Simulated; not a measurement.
## Nudged elastic band run: ClH5SSn

Input file:

```yaml
crystal:
  periodic: [false, false, false]
  atoms:
    - { symbol: Sn, position_ang: [0.284441, 0.051347, -0.131594] }
    - { symbol: Cl, position_ang: [0.167611, -0.208254, 2.250027] }
    - { symbol: H, position_ang: [1.980796, -0.011605, -0.456817] }
    - { symbol: H, position_ang: [-0.38789, 1.588073, -0.501661] }
    - { symbol: H, position_ang: [-0.542429, -1.290311, -0.819238] }
    - { symbol: S, position_ang: [-3.327895, 0.132251, 0.981385] }
    - { symbol: H, position_ang: [-3.344692, -1.22694, 0.910745] }
    - { symbol: H, position_ang: [-2.329643, 0.092638, 1.914853] }
basis:
  gaussian: { orbitals: def2-SVP }
hamiltonian:
  xc: pbe
  dispersion: d4
neb:
  order_check: false
  images: 5
  f_tol: 0.03
  max_iterations: 60
  final_atoms:
    - { symbol: Sn, position_ang: [-0.44973658, -0.04794443, -0.54036597] }
    - { symbol: Cl, position_ang: [-0.41184909, 0.70484821, 3.17833631] }
    - { symbol: H, position_ang: [0.69931038, -1.0212341, 0.29076886] }
    - { symbol: H, position_ang: [-0.12048434, 1.63659775, -0.47614632] }
    - { symbol: H, position_ang: [-0.68085648, -0.59265968, -2.16455217] }
    - { symbol: S, position_ang: [-2.6297056, -0.27595191, 0.62329188] }
    - { symbol: H, position_ang: [-2.4757851, -1.61444504, 0.83110611] }
    - { symbol: H, position_ang: [-1.43059419, 0.33798821, 2.40526129] }
  initial_path:
    images:
      - { positions_ang: [[0.284441, 0.051347, -0.131594], [0.167611, -0.208254, 2.250027], [1.980796, -0.011605, -0.456817], [-0.38789, 1.588073, -0.501661], [-0.542429, -1.290311, -0.819238], [-3.327895, 0.132251, 0.981385], [-3.344692, -1.22694, 0.910745], [-2.329643, 0.092638, 1.914853]] }
      - { positions_ang: [[0.18995138, 0.03800482, -0.08630187], [0.10882184, -0.14266656, 2.42140833], [1.86844987, 0.00174166, -0.4942809], [-0.53431476, 1.53527026, -0.52321957], [-0.63020268, -1.3301267, -0.74273559], [-3.08599108, 0.08304957, 0.94056356], [-3.34592244, -1.11370293, 0.62618059], [-2.07049313, 0.05562888, 2.00608544]] }
      - { positions_ang: [[0.09546176, 0.02466265, -0.04100973], [0.05003268, -0.07707912, 2.59278965], [1.75610373, 0.01508832, -0.5317448], [-0.68073952, 1.48246751, -0.54477813], [-0.71797635, -1.36994241, -0.66623317], [-2.84408716, 0.03384814, 0.89974212], [-3.34715289, -1.00046585, 0.34161618], [-1.81134327, 0.01861976, 2.09731789]] }
      - { positions_ang: [[0.00097215, 0.01132047, 0.0042824], [-0.00875647, -0.01149167, 2.76417098], [1.6437576, 0.02843497, -0.5692087], [-0.82716428, 1.42966477, -0.5663367], [-0.80575003, -1.40975811, -0.58973076], [-2.60218324, -0.01535329, 0.85892068], [-3.34838333, -0.88722878, 0.05705176], [-1.5521934, -0.01838936, 2.18855033]] }
      - { positions_ang: [[-0.1492641, -0.0084345, -0.17726705], [-0.14312068, 0.22728829, 2.90222609], [1.32894186, -0.32145472, -0.28254951], [-0.5916043, 1.49864243, -0.53627324], [-0.76411884, -1.13739197, -1.11467123], [-2.61135736, -0.1022195, 0.78037775], [-3.05751725, -1.1296342, 0.31506988], [-1.51166033, 0.10040316, 2.26078732]] }
      - { positions_ang: [[-0.29950034, -0.02818947, -0.35881651], [-0.27748488, 0.46606825, 3.0402812], [1.01412612, -0.67134441, 0.00410967], [-0.35604432, 1.56762009, -0.50620978], [-0.72248766, -0.86502582, -1.6396117], [-2.62053148, -0.1890857, 0.70183482], [-2.76665118, -1.37203962, 0.573088], [-1.47112726, 0.21919569, 2.3330243]] }
      - { positions_ang: [[-0.44973658, -0.04794443, -0.54036597], [-0.41184909, 0.70484821, 3.17833631], [0.69931038, -1.0212341, 0.29076886], [-0.12048434, 1.63659775, -0.47614632], [-0.68085648, -0.59265968, -2.16455217], [-2.6297056, -0.27595191, 0.62329188], [-2.4757851, -1.61444504, 0.83110611], [-1.43059419, 0.33798821, 2.40526129]] }
```

Run as:

```bash
$ dft run input.yaml --threads 2 --pin off --max-ram 3072MiB --backend cpu --events-out ev --progress --plain --runs-dir out
```

Output, in part (warnings, iteration lines, the closing report on the highest movable image, with atoms numbered from 0):

```
NEB end point (image 0): max|allowed force component| = 1.893e-2 eV/Å (the criterion of neb.relax_end_points is 1.000e-2)
NEB end point (image 6): max|allowed force component| = 1.608e-2 eV/Å (the criterion of neb.relax_end_points is 1.000e-2)
NEB iter   1: max|band force component| = 6.447e0 eV/Å  barrier→ = 2.5221 eV  barrier← = 2.3211 eV  Δτ_max = 0.2000 Å  (168 SCF iters)
NEB iter   2: max|band force component| = 2.499e0 eV/Å  barrier→ = 1.4816 eV  barrier← = 1.2806 eV  Δτ_max = 0.2000 Å  (137 SCF iters)
NEB iter   3: max|band force component| = 1.462e0 eV/Å  barrier→ = 1.1966 eV  barrier← = 0.9956 eV  Δτ_max = 0.2000 Å  (132 SCF iters)
NEB iter   4: max|band force component| = 1.121e0 eV/Å  barrier→ = 1.1141 eV  barrier← = 0.9131 eV  Δτ_max = 0.1947 Å  (133 SCF iters)
NEB iter   5: max|band force component| = 7.184e-1 eV/Å  barrier→ = 1.0175 eV  barrier← = 0.8165 eV  Δτ_max = 0.1991 Å  (134 SCF iters)
NEB iter   6: max|band force component| = 7.310e-1 eV/Å  barrier→ = 0.8035 eV  barrier← = 0.6026 eV  Δτ_max = 0.1009 Å  (134 SCF iters)
NEB iter   7: max|band force component| = 4.602e-1 eV/Å  barrier→ = 0.6747 eV  barrier← = 0.4737 eV  CI = image 2  Δτ_max = 0.2000 Å  (130 SCF iters)
NEB iter   8: max|band force component| = 7.113e-1 eV/Å  barrier→ = 0.7713 eV  barrier← = 0.5703 eV  CI = image 2  Δτ_max = 0.1010 Å  (131 SCF iters)
NEB iter   9: max|band force component| = 5.117e-1 eV/Å  barrier→ = 0.8181 eV  barrier← = 0.6171 eV  CI = image 2  Δτ_max = 0.1004 Å  (128 SCF iters)
NEB iter  10: max|band force component| = 4.030e-1 eV/Å  barrier→ = 0.8544 eV  barrier← = 0.6534 eV  CI = image 2  Δτ_max = 0.0986 Å  (129 SCF iters)
NEB iter  11: max|band force component| = 4.381e-1 eV/Å  barrier→ = 0.8356 eV  barrier← = 0.6346 eV  CI = image 2  Δτ_max = 0.0502 Å  (127 SCF iters)
NEB iter  12: max|band force component| = 1.097e-1 eV/Å  barrier→ = 0.8276 eV  barrier← = 0.6267 eV  CI = image 2  Δτ_max = 0.0994 Å  (123 SCF iters)
NEB iter  13: max|band force component| = 9.323e-2 eV/Å  barrier→ = 0.8252 eV  barrier← = 0.6242 eV  CI = image 2  Δτ_max = 0.0775 Å  (123 SCF iters)
NEB iter  14: max|band force component| = 1.164e-1 eV/Å  barrier→ = 0.8227 eV  barrier← = 0.6217 eV  CI = image 2  Δτ_max = 0.0390 Å  (125 SCF iters)
NEB iter  15: max|band force component| = 9.030e-2 eV/Å  barrier→ = 0.8204 eV  barrier← = 0.6194 eV  CI = image 2  Δτ_max = 0.0389 Å  (122 SCF iters)
NEB iter  16: max|band force component| = 6.423e-2 eV/Å  barrier→ = 0.8168 eV  barrier← = 0.6158 eV  CI = image 2  Δτ_max = 0.0390 Å  (124 SCF iters)
NEB iter  17: max|band force component| = 5.853e-2 eV/Å  barrier→ = 0.8125 eV  barrier← = 0.6115 eV  CI = image 2  Δτ_max = 0.0390 Å  (123 SCF iters)
NEB iter  18: max|band force component| = 5.785e-2 eV/Å  barrier→ = 0.8086 eV  barrier← = 0.6076 eV  CI = image 2  Δτ_max = 0.0390 Å  (124 SCF iters)
NEB iter  19: max|band force component| = 6.869e-2 eV/Å  barrier→ = 0.8047 eV  barrier← = 0.6037 eV  CI = image 2  Δτ_max = 0.0195 Å  (117 SCF iters)
NEB iter  20: max|band force component| = 7.487e-2 eV/Å  barrier→ = 0.8027 eV  barrier← = 0.6017 eV  CI = image 2  Δτ_max = 0.0195 Å  (121 SCF iters)
NEB iter  21: max|band force component| = 8.013e-2 eV/Å  barrier→ = 0.8007 eV  barrier← = 0.5997 eV  CI = image 2  Δτ_max = 0.0195 Å  (130 SCF iters)
NEB iter  22: max|band force component| = 8.764e-2 eV/Å  barrier→ = 0.7987 eV  barrier← = 0.5977 eV  CI = image 2  Δτ_max = 0.0390 Å  (125 SCF iters)
NEB iter  23: max|band force component| = 9.547e-2 eV/Å  barrier→ = 0.7949 eV  barrier← = 0.5939 eV  CI = image 2  Δτ_max = 0.0780 Å  (124 SCF iters)
NEB iter  24: max|band force component| = 9.335e-2 eV/Å  barrier→ = 0.7884 eV  barrier← = 0.5874 eV  CI = image 2  Δτ_max = 0.0780 Å  (125 SCF iters)
NEB iter  25: max|band force component| = 9.511e-2 eV/Å  barrier→ = 0.7835 eV  barrier← = 0.5825 eV  CI = image 2  Δτ_max = 0.0390 Å  (126 SCF iters)
NEB iter  26: max|band force component| = 9.662e-2 eV/Å  barrier→ = 0.7807 eV  barrier← = 0.5797 eV  CI = image 2  Δτ_max = 0.0195 Å  (119 SCF iters)
NEB iter  27: max|band force component| = 9.972e-2 eV/Å  barrier→ = 0.7795 eV  barrier← = 0.5785 eV  CI = image 2  Δτ_max = 0.0195 Å  (124 SCF iters)
NEB iter  28: max|band force component| = 1.095e-1 eV/Å  barrier→ = 0.7787 eV  barrier← = 0.5777 eV  CI = image 2  Δτ_max = 0.0390 Å  (122 SCF iters)
NEB iter  29: max|band force component| = 1.159e-1 eV/Å  barrier→ = 0.7773 eV  barrier← = 0.5763 eV  CI = image 2  Δτ_max = 0.0781 Å  (123 SCF iters)
NEB iter  30: max|band force component| = 1.033e-1 eV/Å  barrier→ = 0.7764 eV  barrier← = 0.5754 eV  CI = image 2  Δτ_max = 0.1274 Å  (125 SCF iters)
NEB iter  31: max|band force component| = 8.971e-2 eV/Å  barrier→ = 0.7762 eV  barrier← = 0.5752 eV  CI = image 2  Δτ_max = 0.0321 Å  (124 SCF iters)
NEB iter  32: max|band force component| = 4.611e-2 eV/Å  barrier→ = 0.7752 eV  barrier← = 0.5742 eV  CI = image 2  Δτ_max = 0.0114 Å  (126 SCF iters)
NEB iter  33: max|band force component| = 2.047e-2 eV/Å  barrier→ = 0.7750 eV  barrier← = 0.5741 eV  CI = image 2  Δτ_max = 0.0000 Å  (236 SCF iters)
Total energy: -29253.04483731 eV, -1075.0295693450 hartree
Atom 0 at    -0.260460     0.058058    -0.229659 Å, force     0.000568    -0.000138    -0.001063 eV/Å
Atom 1 at    -0.200782     0.461815     2.506655 Å, force    -0.000853     0.002566     0.000121 eV/Å
Atom 2 at     1.229421    -0.748926     0.106072 Å, force    -0.001919    -0.001526    -0.000006 eV/Å
Atom 3 at    -0.218118     1.746156    -0.547910 Å, force     0.001588     0.001704    -0.000717 eV/Å
Atom 4 at    -0.902837    -0.783858    -1.621339 Å, force     0.000203     0.000460    -0.001539 eV/Å
Atom 5 at    -2.761166    -0.216243     0.853563 Å, force     0.001997    -0.001076     0.000801 eV/Å
Atom 6 at    -2.597855    -1.549213     1.088626 Å, force    -0.000292    -0.000143     0.000172 eV/Å
Atom 7 at    -1.787904     0.159410     1.991692 Å, force    -0.001291    -0.001848     0.002232 eV/Å
Dipole moment:    -0.163231    -0.252078    -0.363580 e Å
```

The forces met the threshold. A vibrational analysis at the climbing image gives one clearly imaginary mode, 317i cm⁻¹: a first-order saddle point. The orbitals stay closed-shell, which can raise the energy where a bond breaks towards radicals; this wasn't checked here.

Final band (atoms are numbered from 1 in the order of the input):

```tsv
image	path coordinate (Å)	energy (kcal/mol)	Sn1–Cl2 (Å)	S6–H8 (Å)	Sn1–S6 (Å)
0	0.00	0.0	2.40	1.37	3.78
1	1.22	4.4	2.43	1.37	3.49
2	2.45	17.9	2.77	1.54	2.74
3	2.82	14.0	3.00	1.79	2.61
4	3.19	8.4	3.28	1.99	2.53
5	3.56	5.3	3.57	2.13	2.49
6	3.93	4.6	3.79	2.23	2.48
```

Run time: 3.7 min on 2 threads of Arm Neoverse V1, on a shared host, peak memory 0.13 GiB.
